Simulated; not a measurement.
Lv I, 116 electrons, occupied as [Rn] 5f14 6d10 7s2 7p4 (a chosen configuration; the ground configuration is not known). Calculated with a radial shooting solver on a logarithmic mesh with Libxc functionals: scalar-relativistic Kohn-Sham, HCTH/407, spin-polarised, spherical densities, point nucleus; open shells are filled with parallel spins first (spin-orbit coupling, left out, can overturn this in heavy ions).

Normalised radial functions P(r) = r R(r), r in bohr:

```
   r/bohr * 6p down, o 6d up, + 6d down (the largest magnitude, 1.2, reaches the edge; | marks zero, & curves that meet)
 0.001141                             &
 0.001338                             &
 0.001571                             &
 0.001843                             &
 0.002163                             &*
 0.002538                             &*
 0.002979                             &*
 0.003496                             &*
 0.004135                             &*
 0.004853                             & *
 0.005695                             & *
 0.006683                             &  *
 0.007842                             &  *
 0.009203                             &   *
   0.0108                             &   *
  0.01267                             |&   *
  0.01487                             |&   *
  0.01759                             |&    *
  0.02065                             | &   *
  0.02423                             | &   *
  0.02843                             |  & *
  0.03337                             |   &
  0.03916                             |*  &
  0.04595                            *|    &
  0.05392                         *   |     &
  0.06328                       *     |     &
  0.07485                     *       |     &
  0.08784                      *      |   &
   0.1031                        *    | &
    0.121                            &*
    0.142                        &    |    *
   0.1666                      &      |         *
   0.1955                     &       |          *
   0.2294                       &     |       *
   0.2692                           & *
   0.3185                    *        |   &
   0.3737               *             |        &
   0.4386               *             |           &
   0.5147                     *       |         &
    0.604                             |   &
   0.7088                         &   |               *
   0.8318                &            |                       *
   0.9761          &                  |                          *
    1.145       &                     |                       *
    1.355       &                     |                 *
     1.59           &                 |           *
    1.866               &             |      *
     2.19                   o+        |  *
     2.57                       &     |*
    3.016                          &  *
    3.539                           & *
    4.153                            &*
    4.873                             &
    5.765                             &
    6.765                             &
    7.939                             &
    9.316                             &
    10.93                             &
```

6p down: eigenvalue -95.114 eV, 4 radial nodes at r = 0.0431, 0.122, 0.271, 0.575 bohr, <r> = 1.05 bohr, 90 % of the charge inside 1.48 bohr. 6d up: eigenvalue -26.956 eV, 3 radial nodes at r = 0.113, 0.285, 0.656 bohr, <r> = 1.40 bohr, 90 % of the charge inside 2.06 bohr. 6d down: eigenvalue -26.744 eV, 3 radial nodes at r = 0.113, 0.285, 0.656 bohr, <r> = 1.39 bohr, 90 % of the charge inside 2.04 bohr.

The calculation behind this took 0.9 s of wall time on one thread (processor not recorded).
